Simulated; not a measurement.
Molecule: C2H9O2Si (charge +1, singlet). It need not be the lowest isomer of its formula. 
Structure (B3LYP-D3(BJ)/def2-TZVP minimum search):
```xyz
14

Si     0.0024     0.5820     0.5390
O     -1.1070    -0.6033    -0.2829
C     -2.5819    -0.4535    -0.3717
O      1.4253    -0.1032     0.3607
C      2.4878     0.0612    -0.6060
H     -0.4631     0.5531     1.9251
H     -0.2918     1.7857    -0.2466
H     -2.9097    -1.0356    -1.2266
H     -3.0254    -0.7975     0.5582
H     -2.7634     0.6039    -0.5365
H      2.6256    -0.8850    -1.1237
H      2.2450     0.8478    -1.3203
H      3.3916     0.3188    -0.0607
H     -0.8235    -1.5321    -0.2708
```
Charge +1, spin multiplicity 1.

Total electronic energies in hartree. Correlated levels leave the core frozen unless marked. Spin-orbit coupling is left out. No relativistic terms. Basis-set limits of correlation are two-point, X^-3; Hartree-Fock from the larger set.

```csv
level,program,energy (Eh)
HF/6-31G*,unnamed code,-519.41509
HF/cc-pV(D+d)Z,unnamed code,-519.45727
HF/cc-pV(Q+d)Z,unnamed code,-519.57728
RI-HF/cc-pV(T+d)Z,unnamed code,-519.55542
BLYP-D3(BJ)/def2-TZVPD,unnamed code + dftd3,-521.39356
PBE0/6-31G*,unnamed code,-520.92844
PBE0-D4/def2-TZVPD,unnamed code + dftd4,-521.07159
PBE0/def2-TZVP,unnamed code,-521.06352
PBE0/def2-TZVPD,unnamed code,-521.06491
r2SCAN0/def2-TZVPD,unnamed code,-521.26578
HSE06/def2-TZVPD,unnamed code,-521.04639
CAM-B3LYP/def2-TZVPD,unnamed code,-521.36704
LC-wPBE-D4/def2-TZVPD,unnamed code + dftd4,-521.23689
B2PLYP-D3(BJ)/def2-TZVPD,unnamed code + dftd3,-521.16077
RI-MP2/cc-pV(T+d)Z,unnamed code,-520.49598
SCS-MP2/STO-3G,unnamed code,-513.45904
SCS-MP2/6-31G*,unnamed code,-520.09603
SCS-MP2/cc-pV(D+d)Z,unnamed code,-520.20590
SCS-MP2/cc-pwCVTZ,unnamed code,-520.51935
CCSD/cc-pV(D+d)Z,unnamed code,-520.26552
CCSD/cc-pV(Q+d)Z,unnamed code,-520.62383
CCSD(T)/6-31G,unnamed code,-519.79150
"CCSD(T)/CBS(cc-pV(T+d)Z,cc-pV(Q+d)Z)",unnamed code,-520.7075
```

Totals of different functionals don't rank their quality; only differences between species are comparable.
